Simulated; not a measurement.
All-electron atom: Xe40+ in [Ne] 3s2 3p2.

Calculated with a radial shooting solver on a logarithmic mesh with Libxc functionals: Dirac Kohn-Sham, PBE, spin-unpolarised, spherical densities, finite nucleus; open shells fill j = l - 1/2 first; Fermi nuclear charge, rms radius 4.7859 fm.

Energy parts (hartree):
total: -6031.78612
kinetic: 6487.22808
electron-nucleus: -13174.74836
Hartree: 762.01174
exchange-correlation: -106.27757

Orbitals (lengths in bohr, moments of r in powers of bohr; r(max) is where P^2 peaks; r(90%) holds 90 % of the orbital's charge):
orbital  occ.  eigenvalue (hartree)   r(max)  r(90%)
1s1/2       2             -1353.497  0.01715  0.0479
2s1/2       2             -283.4498  0.09644   0.174
2p1/2       2             -272.7328  0.07381   0.155
2p3/2       4             -260.4493  0.07859   0.162
3s1/2       2             -111.8912   0.2599   0.398
3p1/2       2             -108.0457   0.2444   0.385
3p3/2       0             -104.9505   0.2529   0.397

The highest occupied level is 3p1/2 at -2940.1 eV. The density falls to 0.001 e/bohr^3 at r = 0.75 bohr. For comparison, the ionisation energy in NIST's Atomic Spectra Database is 2975 eV (theoretical). In exact Kohn-Sham theory the highest level is minus the ionisation energy, but local and semilocal functionals leave it too shallow, through self-interaction and a potential that decays too fast; potentials with the right tail come closer. Summed over all electrons, <r^2> = 0.4294 bohr^2, which gives a Langevin (diamagnetic) susceptibility term of -0.34 x 10^-6 cm^3/mol. The electron density at the nucleus is 2.729e+05 e/bohr^3.

Beside tabulated values, note that spin-unpolarised runs miss the spin-polarisation part of the exchange energy of open shells.

Cost: the run behind this took 0.07 s on one thread (processor not recorded).
